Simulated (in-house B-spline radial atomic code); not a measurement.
At²⁺. Computed with a B-spline radial atomic code. Model: non-relativistic spherical atom: semilocal Troullier-Martins pseudo-atom, one channel per l, against all electrons, high spin, G0W0 and RPA with empty states to l = 8, local potential for every l without a channel, a model core (radius 0 = none) keeps its share of the functional.

The core holds an angular momentum without a channel of its own, so the local potential lets valence electrons into it.

Without relativity these are model numbers for so heavy an element.

What the tables leave out is listed at the end.

The pseudopotential gives back the lowest level of each angular momentum of its own functional in the configuration it was made in; a second state of the same l is only approximately right. Exact exchange, RPA and GW see the smooth pseudo-orbitals and miss the exchange with the core, for which the functional's share stands in. The column with an uncorrelated core keeps all orbitals and exact exchange, and so separates missing core correlation from pseudisation. Only the three outermost levels and the lowest empty one were computed. RPA here is direct RPA, with no exchange kernel, and its energies carry an (l + 1/2)⁻⁴ tail. A hybrid on a potential with a model core restores only its own semilocal share of the core's exchange.

Command:
```bash
python run_psgw.py task.json out
```
Settings (lengths in bohr, energies in hartree):
```
Z                      85
electrons              83
configuration          [Xe] 4f14 5d10 6s2 6p3
generated_in           [Xe] 4f14 5d10 6s2 6p5
functional             lda,vwn
core_shells            12
radius_factor          1
core_correction        False
```

Time taken, with all properties: 26 s on 1 thread of Intel(R) Xeon(R) 6975P-C (Granite Rapids), with other jobs on the host.

Given: made with LDA VWN5; model core radius 0 bohr; local radius 1.151 bohr; mean-field start LDA VWN5.

Valence shells of the generating configuration: 5d, 6s, 6p.

Channel: s 1.936, p 2.227, d 0.961 (radii in bohr).

Computed: largest level miss in the spin-unpolarised generating configuration 0 eV; valence RPA correlation energy all-electron orbitals -0.8173 hartree; valence RPA correlation energy pseudo -1.2391 hartree; all-electron RPA polarisability, core included 15.723 bohr³.

| level | occupied | mean-field all-electron (eV) | mean-field pseudo minus all (eV) | G0W0 all-electron (eV) | G0W0 uncorrelated core minus all (eV) | G0W0 pseudo minus all (eV) | exchange self-energy all-electron (eV) | exchange self-energy pseudo (eV) |
| --- | --- | --- | --- | --- | --- | --- | --- | --- |
| 6p up | 1 | -23.835 | -0.004 | -28.4 | 0.064 | -0.668 | -18.971 | -17.729 |
| 6s down | 1 | -31.204 | 0.092 | -35.331 | 0.139 | -0.761 | -17.531 | -14.955 |
| 6p down (empty) | 0 | -21.928 | 0.064 | -18.146 | 0.088 | -0.662 | -6.4323 | -5.1237 |

What is the pseudo-atom RPA polarisability?

15.734 bohr³.

Given: mean-field start PBE0.

Computed: valence RPA correlation energy all-electron orbitals -0.77357 hartree; valence RPA correlation energy pseudo -1.1884 hartree; pseudo-atom RPA polarisability 13.886 bohr³.

```tsv
level	occupied	mean-field all-electron (eV)	mean-field pseudo minus all (eV)	G0W0 all-electron (eV)	G0W0 uncorrelated core minus all (eV)	G0W0 pseudo minus all (eV)	exchange self-energy all-electron (eV)	exchange self-energy pseudo (eV)
6p up	1	-25.059	-0.304	-28.532	0.064	-0.65	-18.846	-18.028
6s down	1	-31.614	-0.089	-35.268	0.142	-0.654	-17.277	-15
6p down (empty)	0	-20.328	-0.176	-17.987	0.087	-0.467	-6.1141	-5.1037
```

What is the all-electron RPA polarisability, core included?

14.396 bohr³.

Given: mean-field start Hartree-Fock.

Computed: valence RPA correlation energy all-electron orbitals -0.67122 hartree; valence RPA correlation energy pseudo -1.0581 hartree; pseudo-atom RPA polarisability 10.55 bohr³.

```csv
level,occupied,mean-field all-electron (eV),mean-field pseudo minus all (eV),G0W0 all-electron (eV),G0W0 uncorrelated core minus all (eV),G0W0 pseudo minus all (eV),exchange self-energy all-electron (eV),exchange self-energy pseudo (eV)
6p up,1,-28.122,-1.32,-28.804,0.065,-0.61,-18.546,-18.778
6s down,1,-32.978,-0.399,-35.203,0.143,-0.422,-16.694,-14.979
6s up,?,?,?,?,?,?,?,?
6p down (empty),0,-15.957,-0.68,-17.749,0.074,-0.182,-5.1905,-4.8501
```

What belongs in the row 6s up?

occupied: 1; mean-field all-electron (eV): -40.376; mean-field pseudo minus all (eV): -1.196; G0W0 all-electron (eV): -38.81; G0W0 uncorrelated core minus all (eV): 0.102; G0W0 pseudo minus all (eV): -0.837; exchange self-energy all-electron (eV): -23.918; exchange self-energy pseudo (eV): -23.222.

What is the all-electron RPA polarisability, core included?

11.881 bohr³.

Among the listed levels the largest G0W0 shift of the pseudo-atom is -0.84 eV, for 6s up on the Hartree-Fock start, while leaving the core uncorrelated moves that level by +0.10 eV. So pseudisation and the lost core exchange, not the missing core correlation, make the error. Not in the tables (levels of low weight, unsolved or above zero; the highest and the empty levels are kept at any weight): on LDA the G0W0 levels 6s up (pseudo minus all -0.28 eV, weights 0.27 and 0.32); on PBE0 the G0W0 levels 6s up (pseudo minus all -0.37 eV, weights 0.28 and 0.34).
